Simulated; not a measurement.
C2H7GeNO. The species carries charge 0 and has multiplicity 1. The bonds changed during the relaxation, so this is another structure than the one it started from.

Cartesian coordinates in Å:
```
C 2.2399 0.7492 -0.4683
Ge 0.4042 1.2138 -1.1272
O -0.4572 -0.4623 -0.0618
C -1.5123 -0.2519 0.5276
N -2.1656 -1.1927 1.2011
H 2.9651 1.2233 -1.1388
H 2.4143 1.1342 0.5385
H 2.4251 -0.3264 -0.4842
H 0.4837 0.2819 -2.4225
H -1.9748 0.7447 0.5247
H -1.7960 -2.1291 1.2369
H -3.0265 -0.9847 1.6739
```

Question: What are the harmonic wavenumbers in cm⁻¹ at PBE0-D4/def2-TZVP (finite differences of forces, unscaled)? (Estimate.)

Answer: The calculation gave: 44, 109, 129, 148, 179, 228, 413, 538, 585, 607, 630, 680, 690, 870, 1081, 1093, 1221, 1334, 1411, 1442, 1454, 1629, 1767, 1871, 3035, 3058, 3116, 3140, 3607, 3743.

Question: Is this a minimum?

Answer: Yes, all 30 modes are real.

Question: Give the ideal-gas thermochemistry at 298.15 K and 1 bar (rigid rotor, harmonic oscillator; point group C1, symmetry number 1).

Answer: Zero-point energy 238.4 kJ/mol; H(298) − E = 262.4 kJ/mol; entropy 377.5 J/(mol·K), of which translation 169.9, rotation 115.1, vibration 92.5; G(298) − E = 149.8 kJ/mol. Modes under 100 cm⁻¹ are hindered rotations or soft bends, so the harmonic entropy is rough.

Question: And at 400, 500, 600, 800 and 1000 K?

Answer: 
```json
{"T (K)": "400", "H − E (kJ/mol)": "275.7", "S (J/mol/K)": "415.6", "G − E (kJ/mol)": "109.4"}
{"T (K)": "500", "H − E (kJ/mol)": "290.7", "S (J/mol/K)": "449.1", "G − E (kJ/mol)": "66.1"}
{"T (K)": "600", "H − E (kJ/mol)": "307.3", "S (J/mol/K)": "479.4", "G − E (kJ/mol)": "19.7"}
{"T (K)": "800", "H − E (kJ/mol)": "344.5", "S (J/mol/K)": "532.7", "G − E (kJ/mol)": "-81.6"}
{"T (K)": "1000", "H − E (kJ/mol)": "385.7", "S (J/mol/K)": "578.6", "G − E (kJ/mol)": "-192.9"}
```

Wall times of runs on this molecule (12 atoms): PBE0-D4/def2-TZVP relaxation, 24 s; PBE0-D4/def2-TZVP vibrational analysis, 3.4 min. They ran on 4 threads of Intel Xeon at 2.6 GHz (where recorded). Some hosts were shared, so the times are rough. The program was a development build.
